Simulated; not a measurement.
An input meant for (LiSH)2 ring (Li₂H₂S₂) (charge 0, singlet; atoms displaced at random, 0.03 Å in each coordinate).

```yaml
crystal:
  periodic: [false, false, false]
  atoms:
    - {symbol: Li, position_ang: [0.694058, -0.911029, -0.727763]}
    - {symbol: S, position_ang: [1.728972, 0.208044, 0.891892]}
    - {symbol: Li, position_ang: [-0.568434, 0.273836, 1.164198]}
    - {symbol: S, position_ang: [-1.659651, -1.016008, -0.350099]}
    - {symbol: H, position_ang: [1.814964, 1.400199, 0.277783]}
    - {symbol: H, position_ang: [-2.057479, -0.047378, -1.166468]}
basis:
  gaussian: {orbitals: def2-mTZVPP, fitting: {mean_field: cc-pVTZ-jkfit}}
hamiltonian: {xc: {name: RPBE}, dispersion: d3bjatm}
scf: {omitted_lower_state_checks: [starts]}
```

```sh
$ dft run in.yaml --threads 4 --pin off --events-out ev --progress --plain --max-ram 3916MiB
```

Shortened log:

```
Functional definition: RPBE
Error: [file] the basis set cc-pVTZ-JKFIT has no functions for Li
```

The calculation behind this (6 atoms in its input) lasted 0.05 s of wall time on 4 threads of Arm Neoverse V2. The host was shared with other jobs. The program was a development build.
